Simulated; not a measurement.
## Counterpoise correction, worked out

The pair of Li⁺ (SMILES [Li+], atom 1) and C2H6S (SMILES CSC, atoms 2–10), both closed shells, in one local arrangement (a lower one may exist), relaxed at PBE0-D4/def2-TZVP:

```xyz
10
angstrom
Li 0.0994 0.1521 -2.8010
C 1.3868 -0.0746 0.3370
S -0.0070 -0.6853 -0.6276
C -1.4076 0.0390 0.2439
H 1.4152 1.0140 0.3604
H 2.2978 -0.4644 -0.1171
H 1.3055 -0.4708 1.3488
H -1.3484 1.1263 0.2695
H -2.3150 -0.2758 -0.2713
H -1.4268 -0.3607 1.2575
```

Basis: def2-TZVPPD; cores frozen in the correlated methods. The outer core shell of Li, Na, Mg and K is correlated.

CCSD(T) total energies in eV:

| system | geometry | basis functions | energy |
| --- | --- | --- | --- |
| pair | pair | all | -13190.10867 |
| Li⁺ | as in the pair | all (partner as ghosts) | -197.84644 |
| C2H6S | as in the pair | all (partner as ghosts) | -12990.90273 |
| Li⁺ | as in the pair | its own | -197.84251 |
| C2H6S | as in the pair | its own | -12990.89092 |
| Li⁺ | free (PBE0-D4 minimum) | its own | -197.84251 |
| C2H6S | free (PBE0-D4 minimum) | its own | -12990.91263 |

**Question.** Work out the interaction energy with and without the counterpoise correction, the superposition error, and the binding energy from the relaxed fragments.

**Answer.** Without correction: -13190.10867 − (-197.84251) − (-12990.89092) = -1.37524 eV.
With correction (each fragment in the whole basis): -13190.10867 − (-197.84644) − (-12990.90273) = -1.35950 eV = -31.35 kcal/mol.
The superposition error is the difference, 0.01574 eV, 1 % of the uncorrected value: each fragment borrows its partner's functions.
Deformation from the free shapes: 0.00000 eV for Li⁺ and 0.02171 eV for C2H6S.
Binding energy from relaxed fragments: -1.35950 + 0.00000 + 0.02171 = -1.33779 eV = -30.85 kcal/mol (electronic, without zero-point energy; negative means bound). For comparison, the corrected interaction energy by CCSD(T) at an estimated basis limit (MP2 extrapolated from triple and quadruple zeta, plus CCSD(T) − MP2 in triple zeta) is -1.404 eV; triple zeta with the correction binds less.

The T1 diagnostic stays at or below 0.010.

For scale, one of the runs: CCSD(T)/def2-TZVPPD, 249 basis functions, launched by `dft run in.yaml --threads 4 --pin off --events-out ev --progress --plain --max-ram 9574MiB`. The run took 43 s on 4 CPU threads of an Intel Xeon Platinum 8559C (shared host), with 5.2 GiB of host memory at its peak.
